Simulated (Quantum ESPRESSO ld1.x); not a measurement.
The astatine ion At3+, configuration [Hg] 6p1 6d1 (not the ground configuration). Calculated with ld1.x of Quantum ESPRESSO 7.5: scalar-relativistic Kohn-Sham, LDA (Slater exchange, VWN5 correlation), spin-polarised, spherical densities, point nucleus; open shells are filled with parallel spins first.

Normalised radial functions P(r) = r R(r), r in bohr:

```
   r/bohr * 5d down, o 6d down (the largest magnitude, 1.05, reaches the edge; | marks zero, & curves that meet)
  0.00204                             &
 0.003245                             &
 0.005161                             &
 0.008208                             &
  0.01305                             &
  0.02076                             o*
  0.03302                             |o *
  0.05294                             | o   *
  0.08419                             |  o      *
   0.1339                             | o    *
    0.213                      *    o |
   0.3387               *        o    |
   0.5387                             | o   *
   0.8567                             |       o                  *
    1.363                             o                    *
    2.167               o             |     *
    3.446              o              |*
    5.525                        o    *
    8.788                             &
```

5d down: eigenvalue -72.292 eV, 2 radial nodes at r = 0.174, 0.490 bohr, <r> = 1.11 bohr, 90 % of the charge inside 1.64 bohr. 6d down (empty): eigenvalue -18.121 eV, 3 radial nodes at r = 0.173, 0.478, 1.35 bohr, <r> = 3.20 bohr, 90 % of the charge inside 4.63 bohr.

Time and hardware: the calculation behind this took 0.9 s of wall time on one thread of Intel Xeon at 2.6 GHz. The host was shared, so the time is rough.
